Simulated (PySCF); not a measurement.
PySCF was given this input:
```python
from pyscf import gto, scf, dft

mol = gto.Mole()
mol.atom = '''
    O    -0.032826    0.015634    0.660001
    C     0.024264   -0.011556   -0.487850
    H     0.034811    0.877051   -1.199067
    H     0.082215   -0.932787   -1.153838
'''
mol.basis = 'pcseg-1'
mol.charge = 1
mol.spin = 1
mol.verbose = 4
mol.build()

mf = dft.UKS(mol)
mf.xc = 'lda,vwn'
mf.kernel()
```

Question: Give the Mulliken (on the basis functions themselves) charges in atom order at the level PySCF with SVWN5/pcseg-1.

Answer: O1 0.15, C2 0.18, H3 0.34, H4 0.34

Question: Predict the <S^2> from SVWN5/pcseg-1.

Answer: 0.753

These values belong to the state on which the SCF converged, which isn't shown to be the lowest.
